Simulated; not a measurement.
Reactions of `OCN[SiH2]F`.

Computed with an electronic-structure code on PBE0-D4/def2-TZVP structures; ΔE is electronic, products minus reactants. CCSD(T)/CBS is the MP2 limit (def2-TZVPP, def2-QZVPP) plus CCSD(T) − MP2 in def2-TZVPP, frozen cores. This one scheme is used for every species. Double bonds are as drawn, so ΔE can hold a change between cis and trans. Functionals use def2-TZVPP. For Br, Ge outer-core shells are correlated without core-valence functions, which leaves a few kJ/mol of doubt a bond. Scalar relativity is left out up to krypton. One conformer a species, not always the lowest.

```json
{"reaction": "`OCN[SiH2]F` + `[ZnH][Br]` → `OCN[SiH2]Br` + `[F][ZnH]`", "ωB97M-V (kJ/mol)": "127", "r2SCAN-D4 (kJ/mol)": "123", "CCSD(T)/CBS(def2) (kJ/mol)": "126"}
{"reaction": "`OCN[SiH2]F` + `O[SiH](O)[O][GeH3]` → `O[SiH](O)O[SiH2]F` + `OC[NH][GeH3]`", "ωB97M-V (kJ/mol)": "-12", "r2SCAN-D4 (kJ/mol)": "-14", "CCSD(T)/CBS(def2) (kJ/mol)": "-17"}
{"reaction": "`OCN[SiH2]F` + `CB(C)CN` → `CB(C)[SiH2]F` + `NCNCO`", "ωB97M-V (kJ/mol)": "143", "r2SCAN-D4 (kJ/mol)": "137", "CCSD(T)/CBS(def2) (kJ/mol)": "141"}
{"reaction": "`OCN[SiH2]F` + `O[SiH2]S` → `OCO[SiH2]S` + `N[SiH2]F`", "ωB97M-V (kJ/mol)": "2", "r2SCAN-D4 (kJ/mol)": "2", "CCSD(T)/CBS(def2) (kJ/mol)": "5"}
{"reaction": "`OCN[SiH2]F` + `NC(F)([SiH3])S` → `OCN[SiH2]S` + `NC(F)(F)[SiH3]`", "ωB97M-V (kJ/mol)": "93", "r2SCAN-D4 (kJ/mol)": "87", "CCSD(T)/CBS(def2) (kJ/mol)": "101"}
{"reaction": "`OCN[SiH2]F` + `C#CN(C)CN` → `C#CN(C)[SiH2]F` + `NCNCO`", "ωB97M-V (kJ/mol)": "13", "r2SCAN-D4 (kJ/mol)": "15", "CCSD(T)/CBS(def2) (kJ/mol)": "11"}
{"reaction": "`OCN[SiH2]F` + `BN(C)[SiH2]S` → `BN(C)[SiH2]F` + `OCN[SiH2]S`", "ωB97M-V (kJ/mol)": "-4", "r2SCAN-D4 (kJ/mol)": "-4", "CCSD(T)/CBS(def2) (kJ/mol)": "-5"}
{"reaction": "`OCN[SiH2]F` + `CO/C=C/O` → `OCN[SiH2]O` + `CO/C=C/F`", "ωB97M-V (kJ/mol)": "51", "r2SCAN-D4 (kJ/mol)": "52", "CCSD(T)/CBS(def2) (kJ/mol)": "56"}
{"reaction": "`OCN[SiH2]F` + `N=CF` → `OC/N=C\\F` + `N[SiH2]F`", "ωB97M-V (kJ/mol)": "-4", "r2SCAN-D4 (kJ/mol)": "-7", "CCSD(T)/CBS(def2) (kJ/mol)": "-5"}
```

Largest T1 diagnostic: 0.018, for `[F][ZnH]`.

Wall times of runs on species here (3 to 15 atoms): PBE0-D4/def2-TZVPP single point (25 runs), 0.75 to 7 s each on 2 to 4 threads; wB97M-V/def2-TZVPP single point (25 runs), 2.7 to 21 s each on 2 to 4 threads; PBE0-D4/def2-TZVP relaxation (25 runs), 4.9 s to 2.3 min each on 2 to 4 threads, plus one NVIDIA H100 GPU for 2 of the runs; CCSD(T)/def2-QZVPP single point, 5.7 min on 2 threads. They ran on various AMD EPYC, Arm Neoverse and Intel Xeon processors (where recorded). Some hosts and some GPUs were shared, so the times are rough. The program was a development build.
